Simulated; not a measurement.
Results of a calculation; reference values are marked as such.
Species: Ac III. Configuration: [Xe] 4f14 5d10 6s1 6p6 7s1 6d1 (not the ground configuration). Code: a radial shooting solver on a logarithmic mesh with Libxc functionals. Model: Dirac Kohn-Sham, HCTH/407, spin-unpolarised, spherical densities, finite nucleus; open shells are shared between the two j in proportion to 2j + 1; Fermi nuclear charge, rms radius 5.6697 fm. Some entries of the table are withheld. Estimate them.

orbital  occ.  eigenvalue (hartree)  <r> (bohr)
1s1/2       2             -3923.074     0.01434
2s1/2       2             -724.6508     0.05947
2p1/2       2             -698.7960     0.04833
2p3/2       4             -579.4036     0.05814
3s1/2       2             -181.3360         (1)
3p1/2       2             -169.4376      0.1455
3p3/2       4             -142.1608      0.1632
3d3/2       4             -122.8364      0.1409
3d5/2       6             -117.1977      0.1462
4s1/2       2             -45.62800      0.3375
4p1/2       2             -40.29303      0.3363
4p3/2       4             -33.29193      0.3721
4d3/2       4             -24.65549      0.3704
4d5/2       6             -23.35438      0.3814
4f5/2       6             -12.01574         (2)
4f7/2       8             -11.68709         (3)
5s1/2       2             -10.35293      0.7138
5p1/2       2              -8.33468      0.7460
5p3/2       4              -6.75486      0.8253
5d3/2       4              -3.79159      0.9379
5d5/2       6              -3.56037      0.9666
6s1/2       1              -2.12524       1.574
6p1/2       2              -1.54536       1.752
6p3/2       4              -1.27422       1.957
6d3/2     0.4              -0.59429         (4)
6d5/2     0.6              -0.56933         (5)
7s1/2       1              -0.56788         (6)

Answer. 
(1) 3s1/2 <r> (bohr): 0.1546
(2) 4f5/2 <r> (bohr): 0.3751
(3) 4f7/2 <r> (bohr): 0.3806
(4) 6d3/2 <r> (bohr): 2.701
(5) 6d5/2 <r> (bohr): 2.793
(6) 7s1/2 <r> (bohr): 3.622

Time and hardware: the calculation behind this needed 0.22 s of wall time on one thread (processor not recorded).
